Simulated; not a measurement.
Polarisability of the bromine ion Br5+, [Ar] 3d10 4s2, at imaginary frequency. All-electron calculation, non-relativistic Kohn-Sham, PBE, spin-polarised, spherical densities, point nucleus. Program: a radial shooting solver on a logarithmic mesh with Libxc functionals. Response by self-consistent Sternheimer equations with the Hartree and adiabatic LDA kernel.

w (hartree)  alpha1(iw) (bohr^3)  alpha2(iw) (bohr^5)
0.00266                    3.720                5.213
0.0143                     3.718                5.212
0.0360                     3.710                5.210
0.0697                     3.684                5.200
0.118                      3.619                5.176
0.186                      3.481                5.123
0.280                      3.221                5.012
0.413                      2.795                4.796
0.605                      2.208                4.396
0.892                      1.559                3.722
1.35                      0.9931                2.751
2.12                      0.5928                1.668
3.59                      0.3369               0.7968
6.94                      0.1648               0.2897
17.5                     0.04772              0.06370

Static values: alpha1 = 3.720 bohr^3 (0.5512 angstrom^3; uncoupled 6.243), alpha2 = 5.213 bohr^5, alpha3 = 13.53 bohr^7. C6 = 8.299, C8 = 75.99, triple-dipole C9 = 21.54 atomic units. One-pole (London) frequency 4 C6 / (3 alpha1^2) = 0.800 hartree, against 2.932 for minus the highest occupied eigenvalue.

The calculation behind this took 0.71 s of wall time on one thread (processor not recorded).
